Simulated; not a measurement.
The numbers below are computed, except where a source is named.
All-electron atom: Ra2+ in [Rn]. Level of theory: scalar-relativistic Kohn-Sham, Wu-Cohen GGA, spin-polarised, spherical densities, point nucleus (a radial shooting solver on a logarithmic mesh with Libxc functionals).

Normalised radial functions P(r) = r R(r), r in bohr:

```
   r/bohr * 6s, o 6p (the largest magnitude, 0.886, reaches the edge; | marks zero, & curves that meet)
 0.001034                             o *
 0.001391                             o *
  0.00187                             o *
 0.002513                             o  *
 0.003379                             o  *
  0.00458                             |o *
 0.006158                             |o *
 0.008279                             |o *
  0.01113                             | &
  0.01496                             |* o
  0.02012                            *|   o
  0.02705                         *   |   o
  0.03637                        *    |   o
  0.04889                         *   |  o
  0.06574                            &|
  0.08838                         o   |    *
   0.1188                       o     |      *
    0.161                          o  | *
   0.2165                      *      |    o
   0.2911                   *         |        o
   0.3914                             |* o
   0.5262                    o        |             *
   0.7075                o            |           *
   0.9512                     *     o |
    1.279    *                        |               o
    1.719  *                          |                        o
    2.312             *               |                     o
    3.108                       *     |           o
    4.178                            *|   o
    5.618                             *o
```

6s: eigenvalue -47.327 eV, 5 radial nodes at r = 0.0166, 0.0678, 0.174, 0.386, 0.857 bohr, <r> = 1.67 bohr, 90 % of the charge inside 2.38 bohr. 6p: eigenvalue -28.706 eV, 4 radial nodes at r = 0.0631, 0.180, 0.419, 0.978 bohr, <r> = 2.06 bohr, 90 % of the charge inside 2.96 bohr.

Run time: the run behind this took 0.33 s (wall time) on one thread (processor not recorded).
